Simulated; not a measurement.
Reactions of `BC[SiH2]BO`.

Computed with an electronic-structure code on PBE0-D4/def2-TZVP structures; ΔE is electronic, products minus reactants. CBS: MP2 limit from def2 TZ/QZ plus the TZ coupled-cluster correction, frozen cores. This one scheme is used for every species. DFT in def2-TZVPP. B3LYP here is the variant with VWN-RPA as its local correlation; programs differ in this. Elements past krypton have def2 core potentials. For Ga, Sb outer-core shells are correlated without core-valence functions, which leaves a few kJ/mol of doubt a bond. Scalar relativity is left out up to krypton. One conformer a species, not always the lowest. Close contacts that the SMILES don't draw, and that count in the energies: S···B 2.14 Å in `BCSBO`; O···B 1.68 Å in `BCO`; S···B 2.15 Å in `CBCS`.

| reaction | PBE-D4 (kJ/mol) | B3LYP-D4 (kJ/mol) | ωB97M-V (kJ/mol) | CCSD(T)/CBS(def2) (kJ/mol) |
| --- | --- | --- | --- | --- |
| `BC[SiH2]BO` + `C1[SiH2][SiH2]1` → `BC1[SiH2][SiH2]1` + `C[SiH2]BO` | -35 | -36 | -36 | -38 |
| `BC[SiH2]BO` + `[SiH3]S` → `OBS[SiH3]` + `BC[SiH3]` | -87 | -94 | -93 | -93 |
| `BC[SiH2]BO` + H₂O → `BC[SiH2]O` + `BO` | -88 | -114 | -115 | -110 |
| `BC[SiH2]BO` + stibine → `O[BH][SbH2]` + `BC[SiH3]` | -16 | -23 | -23 | -28 |
| `BC[SiH2]BO` + `B[NH][AlH2]` → `OB[SiH3]` + `BC[N](B)[AlH2]` | 99 | 94 | 100 | 100 |
| `BC[SiH2]BO` + `BCS` → `BCSBO` + `BC[SiH3]` | -133 | -125 | -130 | -129 |
| `BC[SiH2]BO` + `BCO` → `BCC(B)O` + `OB[SiH3]` | 70 | 51 | 60 | 56 |
| `BC[SiH2]BO` + `[CH3][GaH2]` → `C[SiH2]BO` + `B[CH2][GaH2]` | -12 | -18 | -14 | -17 |
| `BC[SiH2]BO` + H₂S → `BC[SiH2]S` + `BO` | -68 | -81 | -82 | -81 |
| `BC[SiH2]BO` + `CBCS` → `CBCBO` + `BC[SiH2]S` | -116 | -139 | -139 | -137 |

Largest T1 diagnostic: 0.015, for `O[BH][SbH2]`.

Wall-clock times of runs on species here (3 to 13 atoms): PBE-D4/def2-TZVPP single point (25 runs), 0.2 to 5.5 s each; B3LYP-D4/def2-TZVPP single point (25 runs), 0.25 to 10 s each; PBE0-D4/def2-TZVP relaxation (25 runs), 0.6 to 81 s each; PBE0-D4/def2-TZVP vibrational analysis (21 runs), 0.8 s to 3.7 min each. They ran on 2 to 4 threads of various AMD EPYC and Arm Neoverse processors (where recorded). Some hosts were shared with other jobs. The program was a development build.
